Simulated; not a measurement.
Program: an electronic-structure code.

The input (input.yaml):

```yaml
crystal:
  periodic: [false, false, false]
  atoms:
    - { symbol: B, position_ang: [0.284181, 0.329576, -0.032987] }
    - { symbol: O, position_ang: [0.462035, -0.532882, 1.016602] }
    - { symbol: O, position_ang: [-0.698107, 0.268136, -0.986415] }
    - { symbol: H, position_ang: [-1.305227, -0.489818, -0.899655] }
    - { symbol: Cl, position_ang: [1.450019, 1.677755, -0.169289] }
    - { symbol: H, position_ang: [-0.192901, -1.252866, 1.071646] }
magnetization:
  spin_polarized: true
basis:
  gaussian: { orbitals: def2-SVP }
hamiltonian:
  xc: blyp
neb:
  order_check: false
  images: 5
  f_tol: 0.05
  max_iterations: 8
  spring: 0.5
  final_atoms:
    - { symbol: B, position_ang: [0.14713241, 1.05644648, -0.55847642] }
    - { symbol: O, position_ang: [0.12017238, -1.22192908, 0.53315803] }
    - { symbol: O, position_ang: [-0.95751915, 0.8990077, -1.06408374] }
    - { symbol: H, position_ang: [-0.53760961, -1.32138825, -0.18646632] }
    - { symbol: Cl, position_ang: [1.6771962, 1.61212406, -0.02907473] }
  initial_path: idpp
```

Run as:

```bash
$ dft run input.yaml --threads 2 --pin off --max-ram 3072MiB --backend cpu --events-out ev --progress --plain --runs-dir out
```

**Question.** What does the program answer?

**Answer.** The input was rejected before any iteration.

```
Error: invalid value for `neb.final_atoms`: lists 5 atoms but crystal.atoms has 6 — the final endpoint must contain the same atoms in the same order
```

Timing: the BLYP/def2-SVP path search behind this (6 atoms in its input) lasted 0.02 s of wall time on 2 threads of Arm Neoverse V1. The host was shared, and the program was a development build.
